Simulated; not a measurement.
Values are calculated unless marked as measured or tabulated.
All-electron atom: Ca+ in [Ne] 3s2 3p4 4s1 3d2 (not the ground configuration). Level of theory: non-relativistic Kohn-Sham, PBEsol, spin-polarised, spherical densities, point nucleus; open shells are filled with parallel spins first (a radial shooting solver on a logarithmic mesh with Libxc functionals).

Local quantities along the radius. ELF = 1/(1 + alpha^2) is the electron localisation function; alpha = (tau - tau_W)/tau_unif compares the Pauli kinetic energy density with that of the uniform gas (summed over spins); 4 pi r^2 rho is in e/bohr; r v_xc is r times the local exchange-correlation potential of spin up (hartree bohr).

r (bohr)    ELF    alpha  4 pi r^2 rho    r v_xc
0.004273  1.000  0.01307         1.028  -0.08864
0.005608  1.000  0.01404         1.679   -0.1090
0.007303  1.000  0.01539         2.660   -0.1339
0.009509  1.000  0.01734         4.130   -0.1645
0.01238   1.000  0.02027         6.244   -0.2016
0.01612   0.999  0.02487         9.121   -0.2454
0.02116   0.999  0.03277         12.86   -0.2972
0.02756   0.998  0.04656         16.93   -0.3521
0.03588   0.995  0.07348         20.70   -0.4079
0.04672   0.983   0.1321         23.08   -0.4586
0.06084   0.930   0.2744         23.07   -0.4965
0.07986   0.701   0.6531         20.59   -0.5161
0.104     0.345    1.377         17.63   -0.5213
0.1354    0.258    1.694         17.03   -0.5516
0.1763    0.476    1.049         20.02   -0.6672
0.2314    0.764   0.5563         23.86   -0.7943
0.3013    0.852   0.4174         23.14   -0.8621
0.3924    0.770   0.5465         16.56   -0.8354
0.5109    0.298    1.535         9.019   -0.7268
0.6653    0.146    2.419         6.045   -0.7191
0.8733    0.601   0.8152         6.933   -0.9266
1.137     0.800   0.5006         6.852    -1.030
1.481     0.679   0.6872         4.516   -0.9925
1.928     0.344    1.380         2.142   -0.8533
2.511     0.220    1.883         1.000   -0.7456
3.295     0.433    1.145        0.5425   -0.7159
4.291     0.647   0.7392        0.2379   -0.5585
5.587     0.616   0.7902       0.05988   -0.4086
7.275     0.315    1.475      0.007289   -0.3169
9.473     0.034    5.364     0.0003344   -0.1397

On this mesh the ELF has minima near r = 0.14, 0.59, 2.5 bohr, which separate the shells, and maxima near 0.30 (0.85), 1.1 (0.80), 4.9 (0.66).

The run behind this took 0.17 s of wall time on one thread of Arm Neoverse N1. The host was shared, so the time is rough.
